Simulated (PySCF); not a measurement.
Dipole polarisabilities along the alkaline earths, charge +1

Calculated with PySCF 2.14 for the ground configurations, without spin-orbit coupling: coupled response for Hartree-Fock and DFT. Mean α in bohr³, C₆ of like pairs in atomic units.

```
                                      species  α UHF  α PBE  α PBE0  C₆ UHF  C₆ PBE  C₆ PBE0
 Be⁺ [He] 2s1 (aug-cc-pVTZ-DK, spin-free X2C)  24.82  21.55   22.25   70.64   57.46    60.20
 Mg⁺ [Ne] 3s1 (aug-cc-pVTZ-DK, spin-free X2C)  38.36  33.18   34.67   175.9   141.3    150.9
Ca⁺ [Ar] 4s1 (aug-cc-pVTZ-X2C, spin-free X2C)  96.52  78.88   84.24   765.6   570.0    626.4
Ba⁺ [Xe] 6s1 (aug-cc-pVTZ-X2C, spin-free X2C)  173.5  129.9   141.4    2080    1406     1574
Ra⁺ [Rn] 7s1 (aug-cc-pVTZ-X2C, spin-free X2C)  143.7  107.3   115.1    1761    1216     1327
```

(1) Fill in the row of Sr⁺ [Kr] 5s1 (aug-cc-pVTZ-X2C, spin-free X2C).

The values depend on the diffuse functions of the basis.

Results:

(1) α UHF 120.8; α PBE 94.56; α PBE0 101.8; C₆ UHF 1149; C₆ PBE 816.1; C₆ PBE0 903.4.

Cost: 3 of the runs behind this (PySCF) took 2.3 to 6.6 s of wall time each, on one thread of Arm Neoverse V1. The hosts were shared, so the times are rough. Work shared with other runs, such as the integrals, isn't counted.
